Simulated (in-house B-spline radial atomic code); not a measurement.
Md⁴⁺: [Kr] 4d10 4f14 5s2 (5p1/2)2 (5p3/2)3 5d10 5f12 6s2 6p6 (with a hole in an inner shell)

All numbers are computed (Dirac-Hartree-Fock, average of the jj configuration; Fermi nucleus of rms radius 5.89206 fm) with an all-electron radial atomic-structure program (B-spline basis), not measured.

Z_r = [3n² - l(l+1)]/(2<r>); Z_e = n√(-2ε); the last column is Slater's effective charge. Values are occupation-weighted means over j. An effective charge above Z reflects the relativistic contraction of the inner shells.

| shell | electrons | ε (eV) | <r> (bohr) | Z_r | Z_e | Slater |
| --- | --- | --- | --- | --- | --- | --- |
| 1s | 2 | -146730 | 0.01181 | 127.00 | 103.85 | 100.70 |
| 2s | 2 | -28682 | 0.04864 | 123.36 | 91.83 | 96.85 |
| 2p | 6 | -23623 | 0.0465 | 107.53 | 83.34 | 96.85 |
| 3s | 2 | -7583.5 | 0.1272 | 106.09 | 70.83 | 89.75 |
| 3p | 6 | -6169.4 | 0.1326 | 94.30 | 63.88 | 89.75 |
| 3d | 10 | -4842.6 | 0.1232 | 85.22 | 56.60 | 79.85 |
| 4s | 2 | -2121.5 | 0.2744 | 87.46 | 49.95 | 73.25 |
| 4p | 6 | -1647.8 | 0.2968 | 77.51 | 44.02 | 73.25 |
| 4d | 10 | -1150.4 | 0.3093 | 67.89 | 36.78 | 61.85 |
| 4f | 14 | -689.13 | 0.2993 | 60.14 | 28.47 | 50.45 |
| 5s | 2 | -544.37 | 0.5589 | 67.09 | 31.63 | 43.70 |
| 5p | 5 | -396.85 | 0.6243 | 58.46 | 27.00 | 43.70 |
| 5d | 10 | -214.93 | 0.7292 | 47.31 | 19.87 | 30.85 |
| 6s | 2 | -120.85 | 1.214 | 44.47 | 17.88 | 13.90 |
| 6p | 6 | -77.919 | 1.464 | 36.20 | 14.36 | 13.90 |
| 5f | 12 | -63.05 | 0.978 | 32.21 | 10.76 | 20.15 |

The least bound orbital is 5f7/2 at -61.78 eV, while the most diffuse is 6p3/2 (<r> = 1.538 bohr against 0.9899 bohr): energy order and size order differ. The part-filled 5p shell lies below the filled 6p shell in orbital energy.

For the 1s electron the small component carries 15.9 % of the norm, the zero-frequency Breit interaction raises the level by 712.8 eV, self-energy by 518.4 eV, and vacuum polarisation lowers it by 149.9 eV.

Time and hardware: the calculation behind this needed 2.6 s on one thread (processor not recorded).
